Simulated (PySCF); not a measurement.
## Quadrupolar nuclei of `N#CC(C#N)[C@@H](Cl)C[SiH3]` in NMR

C₅H₇ClN₂Si.
Cartesian coordinates in Å at the GFN2-xTB level; atoms count from 1:
```xyz
16
C5H7ClN2Si angstrom
N      2.417    2.057   -0.916
C      2.096    0.997   -0.639
C      1.666   -0.343   -0.292
C      2.116   -0.646    1.054
N      2.464   -0.876    2.116
C      0.127   -0.443   -0.403
Cl    -0.328   -2.163   -0.153
C     -0.604    0.437    0.585
Si    -2.498    0.166    0.555
H      2.138   -1.054   -0.983
H     -0.167   -0.201   -1.429
H     -0.223    0.249    1.590
H     -0.368    1.477    0.347
H     -2.906    0.046   -0.846
H     -2.835   -1.040    1.304
H     -3.103    1.345    1.169
```

Computed at PBE0/pcSseg-1 (PySCF, non-relativistic):

```
atom       environment  nucleus  spin I    Q (b)  CQ = χzz (MHz)      η
  N1  nitrile nitrogen      14N       1  0.02044          -4.851  0.045
  N5  nitrile nitrogen      14N       1  0.02044          -4.853  0.046
 Cl7    alkyl chlorine     35Cl     3/2  -0.0817         -76.225  0.047
```

Task: Recover the principal values of the field gradient from CQ = 234.96 MHz × Q × Vzz, η = (Vxx − Vyy)/Vzz and a zero trace.

Result: Vxx = −Vzz(1 − η)/2 and Vyy = −Vzz(1 + η)/2, in au:

```csv
atom,Vxx (au),Vyy (au),Vzz (au),Vzz (10²¹ V/m²)
N1,0.482,0.528,-1.010,-9.81
N5,0.482,0.529,-1.010,-9.82
Cl7,-1.892,-2.078,3.971,38.59
```

Task: Give the quadrupolar product PQ = |CQ|√(1 + η²/3), the quadrupolar frequency νQ = 3|CQ|/[2I(2I − 1)] and the Larmor frequency ν0 = |g| × 7.62259 MHz/T × B at 28.2 T, with g(14N) = 0.40376, g(35Cl) = 0.54792.

Result: 
| atom | PQ (MHz) | νQ (MHz) | ν0 (MHz) | νQ/ν0 |
| --- | --- | --- | --- | --- |
| N1 | 4.852 | 7.276 | 86.79 | 0.084 |
| N5 | 4.855 | 7.279 | 86.79 | 0.084 |
| Cl7 | 76.25 | 38.11 | 117.78 | 0.324 |

For N1: PQ = 4.851 × 1.0003, νQ = 4.851 × 1.5000, ν0 = 3.0777 MHz/T × 28.2 T.

For Cl7 νQ isn't small against ν0, so the high-field expansions of solid-state NMR fail there at this field.

Task: A static spin 1 shows, to first order, a doublet split by νQ with the field along z of the gradient, and by (3/4)|CQ|(1 + η) and (3/4)|CQ|(1 − η) along y and x. Give the last two for 14N.

Result: N1: 3.802 and 3.475 MHz; N5: 3.808 and 3.472 MHz.

Task: Quadrupolar 1/T1 and linewidth for τc = 1 ps (extreme narrowing, isotropic tumbling)?

Result: Rate = (3π²/10) PQ² τc (2I + 3)/[I²(2I − 1)], the same for T1 and T2; width = rate/π.

```csv
site,spin factor (2I + 3)/[I²(2I − 1)],1/T1 (s⁻¹),T1 (ms),linewidth (Hz)
14N at N1,5.000,349,2.87,111
14N at N5,5.000,349,2.87,111
35Cl at Cl7,1.333,23000,0.0436,7310
```

One conformer (not necessarily the lowest) at the GFN2-xTB geometry, without solvent, vibrations or thermal averaging. GFN2-xTB bond lengths can be off by several hundredths of an ångström, more for odd bonds, and the gradients follow them. A larger basis could move these couplings by a tenth or more.

The PBE0/pcSseg-1 NMR shielding run behind this (16 atoms in its input) took 97 s on one thread of Intel Xeon at 2.5 GHz, with a peak memory of 0.91 GiB. The host was shared, so the time is rough.
